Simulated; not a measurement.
Results of a calculation; reference values are marked as such.
Spin polarisation of the 5f1 shell in the thorium ion Th3+. Start: [Rn] 5f(up 0.5, down 0.5); electrons of 5f are moved from spin down to spin up, other shells keep equal spins. Code: a radial shooting solver on a logarithmic mesh with Libxc functionals. Model: non-relativistic Kohn-Sham, r2SCAN, spin-polarised, spherical densities, point nucleus; meta-GGA in the generalised Kohn-Sham scheme.

| moment (Bohr magnetons) | E - E(0) (eV) | e(5f up) (eV) | e(5f down) (eV) | 6p down minus up (eV) | 6s down minus up (eV) |
|---|---|---|---|---|---|
| 0 | 0.000 | -27.680 | -27.680 | 0.000 | 0.000 |
| 0.25 | -0.013 | -27.784 | -27.573 | 0.122 | 0.150 |
| 0.5 | -0.053 | -27.886 | -27.465 | 0.244 | 0.299 |
| 0.75 | -0.118 | -27.986 | -27.354 | 0.367 | 0.450 |
| 1 | -0.211 | -28.083 | -27.241 | 0.489 | 0.600 |

At moment 1 the spin-polarisation energy is -0.211 eV and the 5f exchange splitting 0.842 eV, that is 0.842 eV per Bohr magneton; E = -I m^2/4 would give I = 0.842 eV.

Cost: 5 timed runs behind this needed 0.23 s of wall time each, on one thread (processor not recorded).
